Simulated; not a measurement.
Polarisabilities and homonuclear dispersion coefficients (atomic units). Level of theory: scalar-relativistic Kohn-Sham, LDA (Slater exchange, Perdew-Wang correlation), spin-unpolarised, spherical densities, finite nucleus; Fermi nuclear charge, rms radius of each element as measured or else 0.836 A^(1/3) + 0.57 fm (a radial shooting solver on a logarithmic mesh with Libxc functionals). Response by self-consistent Sternheimer equations with the Hartree and adiabatic LDA kernel, the relativistic mass of each level held fixed and spin-orbit coupling left out. For heavy and open-shell atoms this level of theory can miss by tens of per cent. "Uncoupled" leaves out the induced potential. Quadrupole and octupole values are given only where no p, d or f shell is open.

species,configuration,alpha1 (bohr^3),"alpha1, uncoupled",alpha2 (bohr^5),alpha3 (bohr^7),C6,C8,recommended alpha1
Ru,[Kr] 4d7 5s1,59.43,104.2,-,-,560.3,-,72 +/- 10
Xe,[Xe],28.73,47.46,228.8,3847,306.5,12740,27.32 +/- 0.2
Tl3+,[Xe] 4f14 5d10,5.379,8.719,21.24,80.66,31.65,459.9,-
Pa+,[Rn] 5f2 7s2,82.58,181.2,-,-,1094,-,-
Cl,[Ne] 3s2 3p5,15.87,23.81,-,-,101.1,-,14.6 +/- 0.1
Ne,[Ne],3.057,3.490,9.689,65.38,7.409,114.9,2.6611 +/- 3e-05

Recommended values: Schwerdtfeger and Nagle, table of static dipole polarisabilities (2023 update), measured or computed.

Beside tabulated values, note that spin-unpolarised runs miss the spin-polarisation part of the exchange energy of open shells.

Time and hardware: 6 timed runs behind this took 0.28 to 2.6 s of wall time each (median 1.4 s), on one thread (processor not recorded).
